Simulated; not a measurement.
Reactions of ClH3MgOSi, SMILES `[SiH3][O][Mg][Cl]`.

Program: an electronic-structure code. Geometries: PBE0-D4/def2-TZVP. ΔE: electronic, gas phase. CCSD(T)/CBS adds triple-zeta CCSD(T) − MP2 to the extrapolated MP2 energy (def2 sets, frozen cores). This one scheme is used for every species. DFT in def2-TZVPP. For Ge, Mg outer-core shells are correlated without core-valence functions, which leaves a few kJ/mol of doubt a bond. Scalar relativity is left out up to krypton. One conformer a species, not always the lowest.

| reaction | CCSD(T)/CBS(def2) (kJ/mol) |
| --- | --- |
| `[SiH3][O][Mg][Cl]` + `C=C(O)F` → `C=C(F)O[SiH3]` + `[OH][Mg][Cl]` | ? |
| `[SiH3][O][Mg][Cl]` + H–F → `[F][Mg][Cl]` + `O[SiH3]` | -16 |
| `[SiH3][O][Mg][Cl]` + `C=C(S)Cl` → `C=C(Cl)S[SiH3]` + `[OH][Mg][Cl]` | 66 |
| `[SiH3][O][Mg][Cl]` + `[F][GeH2][AlH2]` → `[F][GeH]([AlH2])[SiH3]` + `[OH][Mg][Cl]` | 101 |
| `[SiH3][O][Mg][Cl]` + `CO[SiH](O)F` → `CO[SiH](F)O[SiH3]` + `[OH][Mg][Cl]` | ? |
| `[SiH3][O][Mg][Cl]` + H₂S → `[SH][Mg][Cl]` + `O[SiH3]` | 26 |
| `[SiH3][O][Mg][Cl]` + `N=CC[SiH3]` → `N=CC[SiH2][SiH3]` + `[OH][Mg][Cl]` | 119 |
| `[SiH3][O][Mg][Cl]` + `[SiH3]N[SiH3]` → `[SiH3][O][Mg][N]([SiH3])[SiH3]` + HCl | ? |
| `[SiH3][O][Mg][Cl]` + H–F → `[F][Mg][O][SiH3]` + HCl | 24 |
| `[SiH3][O][Mg][Cl]` + CH₃SH → `C[S][Mg][Cl]` + `O[SiH3]` | 44 |

(1) Fill in the missing values. (An estimate is asked.)

Largest T1 diagnostic: 0.013, for `N=CC[SiH2][SiH3]`.

## Answers

(1) The program gave: `[SiH3][O][Mg][Cl]` + `C=C(O)F` → `C=C(F)O[SiH3]` + `[OH][Mg][Cl]`: +36.4 kJ/mol; `[SiH3][O][Mg][Cl]` + `CO[SiH](O)F` → `CO[SiH](F)O[SiH3]` + `[OH][Mg][Cl]`: +17.1 kJ/mol; `[SiH3][O][Mg][Cl]` + `[SiH3]N[SiH3]` → `[SiH3][O][Mg][N]([SiH3])[SiH3]` + HCl: +96.8 kJ/mol.

Wall times of runs on species here (2 to 15 atoms): PBE0-D4/def2-TZVPP single point (23 runs), 0.15 to 8 s each on 2 to 4 threads, plus one NVIDIA H100 GPU for 2 of the runs; PBE0-D4/def2-TZVP vibrational analysis (18 runs), 1.2 s to 2.8 min each on 2 to 4 threads, plus one NVIDIA H100 GPU for one of the runs. They ran on various AMD EPYC, Arm Neoverse and Intel Xeon processors (where recorded). Some hosts and some GPUs were shared, and the program was a development build.
